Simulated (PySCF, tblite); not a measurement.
Isomers of C6H7NSi, one GFN2-xTB conformer each. Single-point energies are computed at PBE0/pcSseg-1 (PySCF, gas phase, no added dispersion term), electronic only.

```csv
SMILES,GFN2-xTB relative energy (kcal/mol)
C#C[Si@H]1C[C@H](C#N)C1,0.0
[H]/N=C\C#CC1=CC[SiH2]1,6.1
C#C[SiH2]CC(=C)C#N,3.0
```

Conformers: `[CH:1]#[C:2][SiH2:3][CH2:4][C:5](=[CH2:6])[C:7]#[N:8]` with C2–Si3–C4–C5 -60°, Si3–C4–C5–C6 98°.

Problem. What does PBE0/pcSseg-1 give for the same structures?

Solution. 
```tsv
SMILES	PBE0/pcSseg-1 E (Eh)	PBE0/pcSseg-1 (kcal/mol)	GFN2-xTB (kcal/mol)	point group
C#C[Si@H]1C[C@H](C#N)C1	-576.48764	0.0	0.0	Cs
C#C[SiH2]CC(=C)C#N	-576.47851	5.7	3.0	C1
[H]/N=C\C#CC1=CC[SiH2]1	-576.45445	20.8	6.1	C1
```

Both levels put the same isomer lowest; measured from each level's own lowest isomer, the values differ by up to 14.7 kcal/mol ([H]/N=C\C#CC1=CC[SiH2]1: 6.1 against 20.8). As drawn, the lowest has a C≡N group, which the highest lacks; the highest has a C=N bond, an N–H bond and a C=C bond outside aromatic rings, which the lowest lacks.

Problem. Which frontier levels, dipoles and rotational constants go with these structures?

Solution. 
```csv
SMILES,"HOMO (eV, PBE0/pcSseg-1)",LUMO (eV),dipole (D),"A, B, C (MHz)"
C#C[Si@H]1C[C@H](C#N)C1,-8.27,-0.88,4.50,"5726, 843.1, 833.9"
C#C[SiH2]CC(=C)C#N,-7.77,-1.39,4.07,"2577, 1106, 957.5"
[H]/N=C\C#CC1=CC[SiH2]1,-7.06,-1.44,3.85,"5535, 676.7, 627.4"
```

Problem. What happens when harmonic zero-point energies from GFN2-xTB frequencies are added?

Solution. 
```
                 SMILES  ZPE (kcal/mol)  electronic (kcal/mol)  with ZPE (kcal/mol)
C#C[Si@H]1C[C@H](C#N)C1            67.1                    0.0                  0.0
     C#C[SiH2]CC(=C)C#N            64.3                    5.7                  2.9
[H]/N=C\C#CC1=CC[SiH2]1            65.2                   20.8                 18.9
```

The zero-point energies span 2.8 kcal/mol. The order is unchanged.

Wall times with 15 atoms in the input: PBE0/pcSseg-1 NMR shielding in PySCF (3 runs), 25 to 44 s each. They ran on one thread of Arm Neoverse N1 or Arm Neoverse V2. Each time covers all that its run computed. The hosts were shared with other jobs.
